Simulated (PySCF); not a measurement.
Au(pzH)(OH), C3H5AuN2O (singlet state).
Structure used (PBE0-D3(BJ)/def2-SVP), in Å, numbered top down from 1:
```
atom  x, y, z in Å
Au1    0.1419   -0.0296   -2.2038
N2     0.0766    0.0660   -0.1747
C3     1.0192    0.3684    0.7158
C4     0.4975    0.2901    2.0175
C5    -0.8242   -0.0828    1.8487
N6    -1.0266   -0.2043    0.5239
H7     2.0195    0.6280    0.3773
H8     1.0149    0.4795    2.9537
H9    -1.6223   -0.2667    2.5641
H10   -1.8733   -0.4551    0.0275
O11    0.1603   -0.0196   -4.1491
H12    0.5320   -0.8568   -4.4499
```

Method: PBE0-D3(BJ)/def2-SVP geometry optimisation, gas phase, def2 core potentials past Kr (PySCF 2.14.0).

Masses are those of the commonest isotopes; rigid-rotor values at the optimised geometry. The values belong to one conformer.

(1) Give the principal moments of inertia and the rotational constants in MHz.

(2) What kind of rotor is it?

(3) What does the inertial defect say?

(4) Which types of transition are allowed, and where do some lines up to J = 3 fall?

Answers

(1) Ia = 53.99, Ib = 688.21, Ic = 740.62 u·Å²; 505379 MHz·u·Å²/I gives A = 9361, B = 734.3, C = 682.4 MHz.

(2) A near-prolate asymmetric top; Ray's κ = -0.988.

(3) Not planar: Δ = Ic − Ia − Ib = -1.57 u·Å². For a rigid frame Δ = −2 Σ m c², so Σ m c² = 0.79 u·Å² lies off the ab plane: 0.64 from hydrogen and 0.15 from heavier atoms. The atom farthest from that plane is 0.80 Å away.

(4) The dipole components are |μa| = 7.65 D, |μb| = 1.19 D, |μc| = 1.22 D. Intensities carry the squares of the components, which stand as 1.00 : 0.02 : 0.03 (a : b : c). Some lines, for components of 0.1 D or more:

| type | branch | J(Ka,Kc) | MHz | lower level (cm⁻¹) |
| --- | --- | --- | --- | --- |
| a | Q | 3(1,2) ← 3(1,3) | 312 | 0.567 |
| a | R | 1(0,1) ← 0(0,0) | 1417 | 0.000 |
| a | R | 2(1,2) ← 1(1,1) | 2781 | 0.335 |
| a | R | 2(0,2) ← 1(0,1) | 2833 | 0.047 |
| a | R | 2(1,1) ← 1(1,0) | 2885 | 0.337 |
| a | R | 3(1,3) ← 2(1,2) | 4172 | 0.428 |
| a | R | 3(0,3) ← 2(0,2) | 4249 | 0.142 |
| a | R | 3(2,1) ← 2(2,0) | 4251 | 1.296 |
| a | R | 3(1,2) ← 2(1,1) | 4328 | 0.433 |
| b | Q | 2(1,1) ← 2(0,2) | 8731 | 0.142 |
| b | Q | 3(1,2) ← 3(0,3) | 8810 | 0.283 |
| b | R | 1(1,1) ← 0(0,0) | 10044 | 0.000 |
| b | R | 2(1,2) ← 1(0,1) | 11408 | 0.047 |
| c | R | 2(1,1) ← 1(0,1) | 11564 | 0.047 |
| c | R | 3(1,2) ← 2(0,2) | 13059 | 0.142 |
| b | Q | 3(2,1) ← 3(1,2) | 25804 | 0.577 |
| b | Q | 3(2,2) ← 3(1,3) | 26115 | 0.567 |
| b | R | 2(2,1) ← 1(1,0) | 28766 | 0.337 |
| c | R | 2(2,0) ← 1(1,0) | 28767 | 0.337 |
| b | R | 2(2,0) ← 1(1,1) | 28819 | 0.335 |
| c | R | 3(2,1) ← 2(1,1) | 30132 | 0.433 |
| c | R | 3(2,2) ← 2(1,2) | 30287 | 0.428 |
| b | Q | 3(3,1) ← 3(2,2) | 43265 | 1.438 |
| b | R | 3(3,1) ← 2(2,0) | 47515 | 1.296 |
| c | R | 3(3,0) ← 2(2,0) | 47515 | 1.296 |

Not checked by PBE0-D3(BJ)/def2-SVP frequencies. These are rigid-rotor constants of the computed structure; measured ground-state constants (B0) also hold zero-point vibration. Quadrupole hyperfine structure (14N) is left out.

Run time: the PBE0-D3(BJ)/def2-SVP geometry optimisation behind this (12 atoms in its input) took 2.2 min of wall time on one thread of Arm Neoverse V1, with a peak memory of 0.55 GiB. The host was shared, so the time is rough.
